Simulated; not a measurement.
A CCSD(T) single point on CH$_{4}$F$_{2}$GeO, SMILES `[CH3][Ge]([OH])([F])[F]`.

```yaml
crystal:
  periodic: [false, false, false]
  atoms:
    - {symbol: C, position_ang: [-1.292132, -0.309789, -0.204910]}
    - {symbol: Ge, position_ang: [0.541768, 0.224148, -0.136729]}
    - {symbol: O, position_ang: [1.320876, -0.255121, 1.352340]}
    - {symbol: F, position_ang: [1.456269, -0.410401, -1.456602]}
    - {symbol: F, position_ang: [0.734373, 1.929681, -0.324516]}
    - {symbol: H, position_ang: [-1.832856, 0.147550, 0.623069]}
    - {symbol: H, position_ang: [-1.356096, -1.394618, -0.126357]}
    - {symbol: H, position_ang: [-1.727285, 0.014537, -1.149375]}
    - {symbol: H, position_ang: [2.243583, 0.007713, 1.405879]}
basis:
  gaussian: {orbitals: def2-TZVPP}
correlation: {method: ccsd_t}
output: {orbitals: {seedname: orbitals}}
```

```sh
$ dft run in.yaml --threads 4 --pin off --events-out ev --progress --plain
```

Log, shortened:

```
Functional definition: HF
1429 factors; integrals over basis functions are off by at most 1.0e-3 eV
mean field evaluation 1: about -65019.1770 eV, gradient 5.2e1 eV
mean field evaluation 2: about -65019.3256 eV, gradient 5.2e1 eV
mean field evaluation 4: about -65023.8096 eV, gradient 3.6e0 eV
mean field evaluation 8: about -65023.8641 eV, gradient 3.2e-1 eV
mean field -65023.86430085 eV, -2389.5829382979 hartree, gradient 3.2e-6 eV, S^2 0.000000; 0 other end points of the search recorded, 0 dependent functions left out
13 core orbitals not correlated: weight in the atoms' cores, before any rotation towards them, 1.000 or more for the frozen orbitals, at most 0.000 for the correlated occupied ones
reference -65023.86430085 eV, -2389.5829382979 hartree; 21, 21 occupied and 194, 194 virtual orbitals, 1429 factors
second order -31.77569488 eV of doubles, -0.00000000 eV of singles
cycle   1  -31.19437299 eV  change    5.8e-1 eV  update   1.2e-1
cycle   2  -31.90098986 eV  change   -7.1e-1 eV  update   3.4e-2
cycle   3  -32.05000823 eV  change   -1.5e-1 eV  update   1.6e-2
cycle   4  -32.03243491 eV  change    1.8e-2 eV  update   3.4e-3
cycle   5  -32.02995051 eV  change    2.5e-3 eV  update   1.3e-3
cycle   6  -32.03100882 eV  change   -1.1e-3 eV  update   3.9e-4
cycle   7  -32.03088221 eV  change    1.3e-4 eV  update   1.3e-4
cycle   8  -32.03079479 eV  change    8.7e-5 eV  update   4.1e-5
cycle   9  -32.03080073 eV  change   -5.9e-6 eV  update   1.4e-5
perturbative correction -1.06276446 eV, -0.0390558734 hartree
Total energy: -65056.95786603 eV, -2390.7991043868 hartree
```

Hardware: 4 threads of a server CPU on a shared host. Wall time 2.4 min, peak host memory 4.3 GiB.

Correlation energy per correlated electron: -0.788 eV. T1 diagnostic: 0.0117.
